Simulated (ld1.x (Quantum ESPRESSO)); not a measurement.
Pseudopotential generation for Sm (Z = 62): TM, LDA (PZ), scalar-relativistic.

Input for ld1.x (Quantum ESPRESSO) 7.5:

```
&input
   title='Sm', zed=62., rel=1, dft='PZ', iswitch=3,
   config='[Xe] 4f5 5d1 6s2 6p0',
   nld=3, rlderiv=2.40, eminld=-5.0, emaxld=5.0, deld=0.02
 /
 &inputp
   pseudotype=2, tm=.true., lloc=-1, rcloc=1.40,
   nlcc=.true., rcore=1.75,
   file_pseudopw='Sm.UPF', file_wfcaegen='ae.wfc', file_wfcncgen='nc.wfc', file_beta='beta', file_chi='chi'
 /
3
5S  1  0   2.00   0.00  2.20  2.20  0.0
5P  2  1   6.00   0.00  1.85  1.85  0.0
5D  3  2   1.00   0.00  1.95  1.95  0.0
 &test
   configts(1)='5s2 5p6 5d1 6s2 6p0'
 /
```

Command:

```bash
ld1.x < Sm.in > Sm.out
```

Output (shortened: banner, matrices, multipoles, cross overlaps and the repeated all-electron block are left out):

```
[... start of the log left out ...]
       r < 1.75 : rho core = a sin(br)/r    a=   0.99  b=   1.51

      Integrated core pseudo-charge :   3.50

      Wfc   5S  rcut= 2.221  Using Troullier-Martins method

      Wfc   5P  rcut= 1.864  Using Troullier-Martins method

      Wfc   5D  rcut= 1.960  Using Troullier-Martins method

       Warning: n=2, l=0 expected 1 nodes, found 2
       Setting wfc to zero for this iteration
       (This warning will only be printed once per wavefunction)

     ------------------- End of pseudopotential generation -------------------

     Computing logarithmic derivative in   2.40882

       Warning: n=1, l=0 expected 0 nodes, found 1
       Setting wfc to zero for this iteration
       (This warning will only be printed once per wavefunction)

       Warning: n=2, l=1 expected 0 nodes, found 1
       Setting wfc to zero for this iteration
       (This warning will only be printed once per wavefunction)

       Warning: n=3, l=2 expected 0 nodes, found 1
       Setting wfc to zero for this iteration
       (This warning will only be printed once per wavefunction)

 %%%%%%%%%%%%%%%%%%%%%%%%%%%%%%%%%%%%%%%%%%%%%%%%%%%%%%%%%%%%%%%%%%%%%%%%%%%%%%
     Error in routine run_pseudo (1):
     Errors in PS-KS equation
 %%%%%%%%%%%%%%%%%%%%%%%%%%%%%%%%%%%%%%%%%%%%%%%%%%%%%%%%%%%%%%%%%%%%%%%%%%%%%%

     stopping ...
```

The run stopped because the pseudo-atom solver did not find the valence states with the expected number of nodes, which is the usual sign of a ghost state.

The run took about 0.73 s on one core of a shared server CPU.
